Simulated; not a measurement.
All-electron atom: Sn II in [Kr] 4d10 5s2 5p1. Method: non-relativistic Kohn-Sham, LDA (Slater exchange, Perdew-Wang correlation), spin-polarised, spherical densities, point nucleus; open shells are filled with parallel spins first (spin-orbit coupling, left out, can overturn this in heavy ions); relativity is left out, which matters for an element this heavy; computed with a radial shooting solver on a logarithmic mesh with Libxc functionals.

Radial electron density D(r) = 4 pi r^2 rho(r):

| r (bohr) | D(r) (e/bohr) | spin D(r) |
|---|---|---|
| 0.003723 | 10.54 | -0.0000346 |
| 0.004966 | 16.56 | -0.0000475 |
| 0.006623 | 24.98 | -0.0000514 |
| 0.008904 | 36.01 | -0.0000127 |
| 0.01188 | 47.79 | 0.000151 |
| 0.01597 | 58.07 | 0.000652 |
| 0.0213 | 62.64 | 0.00184 |
| 0.0284 | 60.31 | 0.00425 |
| 0.03819 | 55.30 | 0.00835 |
| 0.05093 | 57.47 | 0.0129 |
| 0.06848 | 70.73 | 0.0142 |
| 0.09134 | 81.03 | 0.00757 |
| 0.1218 | 73.01 | -0.00294 |
| 0.1638 | 58.44 | 0.000788 |
| 0.2184 | 62.06 | 0.0221 |
| 0.2914 | 65.58 | 0.0229 |
| 0.3917 | 42.27 | 0.0000417 |
| 0.5225 | 21.50 | 0.0288 |
| 0.7024 | 22.64 | 0.0643 |
| 0.9369 | 21.20 | 0.00477 |
| 1.25 | 11.41 | 0.0154 |
| 1.68 | 4.531 | 0.235 |
| 2.241 | 2.163 | 0.431 |
| 2.989 | 1.034 | 0.376 |
| 4.018 | 0.3099 | 0.163 |
| 5.359 | 0.04898 | 0.0339 |
| 7.205 | 0.003083 | 0.00261 |

D(r) has 4 maxima, at r = 0.0222, 0.0943, 0.267, 0.786 bohr, and minima at 0.0420, 0.177, 0.575 bohr, inside which lie 2.02, 11.29, 28.97 electrons.

Cost: the calculation behind this took 1.2 s (wall time) on one thread (processor not recorded).
